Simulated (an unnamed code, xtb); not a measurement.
Pulling on the C2–H3 bond in CH4OSn (SMILES [CH3][Sn][OH]) (multiplicity 1 held, fragments rigid). Energies count from the point at 1.093 Å.
Geometry at that point (charge 0, multiplicity 1):
```xyz
7

Sn     0.0224    -0.0636     0.3886
C      0.4195     1.6072    -0.9817
H     -0.2020     2.4693    -0.7259
H      0.2008     1.2878    -2.0005
H      1.4642     1.9210    -0.9117
O     -0.5375    -1.2505    -1.1305
H     -0.7986    -2.1366    -0.8572
```

```tsv
level	energy at R = 3.498 Å (kJ/mol)	cost
GFN2-xTB	490.6	-
R-HF/def2-SVP	752.5	-
U-HF/def2-SVP	365.3	-
R-MP2/def2-SVP	616.4	-
U-MP2/def2-SVP	460.4	-
R-SCS-MP2/def2-SVP	588.3	-
U-SCS-MP2/def2-SVP	464.4	-
R-CCSD/def2-SVP	508.8	-
U-CCSD/def2-SVP	456.1	-
R-CCSD(T)/def2-SVP	400.7	-
U-CCSD(T)/def2-SVP	458.4	-
CASSCF(2,2)/def2-SVP	413.2	-
SC-NEVPT2 on CASSCF(2,2)/def2-SVP	453.1	×1
FIC-NEVPT4(SD) on CASSCF(2,2)/def2-SVP	455.4	×1
FIC-MRCISD on CASSCF(2,2)/def2-SVP	450.3	-
FIC-MRCISD+Q on CASSCF(2,2)/def2-SVP	455.5	×1
```

The rows run from 365.3 (U-HF/def2-SVP) to 752.5 kJ/mol (R-HF/def2-SVP). In def2-SVP the value moves U-HF 365.3, U-MP2 460.4, U-CCSD 456.1, U-CCSD(T) 458.4, a shift of 93.1 from U-HF to U-CCSD(T). At this distance R-CCSD (508.8) ends too high and R-CCSD(T) (400.7) too low beside the NEVPT and MRCI rows (450.3 to 455.5): this is a failure of coupled cluster on a closed-shell reference for a broken bond, not the bond's true energy.

R- and RO- levels are restricted; in cc, def2 and unpolarised 6-31G sets they are followed outwards from rest. Unrestricted levels (U-) break spin symmetry where that is lower. Active spaces are followed from a long bond inwards. Curves can end on different states.

Cores are frozen in the correlated methods. Filled d and f shells under p-block atoms count as core.

Doubts at one or more of the structures used: a restricted determinant that unrestricted orbitals would lower (R-HF/def2-SVP, R-MP2/def2-SVP, R-SCS-MP2/def2-SVP, R-CCSD/def2-SVP, R-CCSD(T)/def2-SVP); a spin-contaminated determinant (U-HF/def2-SVP, U-MP2/def2-SVP, U-SCS-MP2/def2-SVP, U-CCSD/def2-SVP, U-CCSD(T)/def2-SVP); other coupled-cluster roots lie near (R-CCSD/def2-SVP, R-CCSD(T)/def2-SVP); T1 above 0.05 (R-CCSD/def2-SVP, R-CCSD(T)/def2-SVP).

The values were computed with the unnamed code (Gaussian orbitals); xtb for the GFN methods. Values without a source in brackets are computed. In def2 rows elements past Kr take small-core potentials, without spin–orbit coupling. The GFN methods have no spin term and hold the electronic entropy of 300 K.

Costs are rough ratios of core time to FIC-NEVPT4(SD) on CASSCF(2,2)/def2-SVP (about 5 s over the structures, on one shared machine); a dash marks a level with no comparable run of its own.

The unnamed code is a program for electronic structure.
